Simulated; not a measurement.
C, configuration [He] 2s1.75 2p2 3p0.25 (fractional occupations, a model configuration).

Calculated with a radial shooting solver on a logarithmic mesh with Libxc functionals: Dirac Kohn-Sham, PBEsol, spin-unpolarised, spherical densities, point nucleus; open shells fill j = l - 1/2 first.

Energy parts (eV):
part                     energy
total                 -1019.361
kinetic                1016.249
electron-nucleus      -2370.446
Hartree                 465.969
exchange-correlation   -131.133

Orbitals (lengths in bohr, moments of r in powers of bohr; r(max) is where P^2 peaks):
orbital  occ.  eigenvalue (eV)  r(max)
1s1/2       2        -274.8320  0.1744
2s1/2    1.75         -15.8208   1.208
2p1/2       2          -7.3044   1.182
2p3/2       0          -7.2951   1.183
3p1/2    0.25          -0.4972   11.64
3p3/2       0          -0.4971   11.64

The highest occupied level is 3p1/2 at -0.497 eV. The configuration is held as typed, so some empty levels lie below it. Summed over all electrons, <r^2> = 57.74 bohr^2, which gives a Langevin (diamagnetic) susceptibility term of -45.7 x 10^-6 cm^3/mol.

The run behind this took 0.07 s (wall time) on one thread (processor not recorded).
